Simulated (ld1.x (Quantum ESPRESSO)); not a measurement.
Bi: RRKJ pseudisation with BLYP, fully relativistic reference atom.

```
Element                 : bismuth
Generator               : ld1.x (Quantum ESPRESSO) 7.5
Type                    : norm-conserving RRKJ (Kleinman–Bylander form)
Functional              : BLYP
Relativity              : fully relativistic
Frozen core             : [Xe] 4f14 5d10
Valence charge          : 5
Reference configuration : 6s2 6p3
Partial waves           : 6s (bound): rc 1.55 bohr; 6p (bound): rc 1.75 bohr
Local potential         : all-electron potential smoothed inside 1.55 bohr (lloc = -1)
Core correction         : a·sin(br)/r model core, default radius (core density twice the valence density)
rho0                    : 0.01
```

Open shells are filled in proportion to 2j + 1 (rel_dist='average').

All-electron outer shells of the reference configuration (BLYP, scalar-relativistic, ld1.x):

| shell | level (eV) | outermost node (bohr) | outermost maximum (bohr) |
| --- | --- | --- | --- |
| 5p | -95.62 | 0.48 | 0.86 |
| 5d | -26.85 | 0.51 | 1.03 |
| 6s | -14.37 | 0.98 | 1.86 |
| 6p | -4.46 | 1.14 | 2.44 |

**Question.** Does the generator finish with these settings?

**Answer.** No. ld1.x (Quantum ESPRESSO) 7.5 stopped with "compute_chi: n is too large": the Bessel-function wave could not be built (negative determinant in compute_phi), and the routine for χ then failed on it.

Cost: the run behind this lasted 0.2 s of wall time on one thread (processor not recorded).
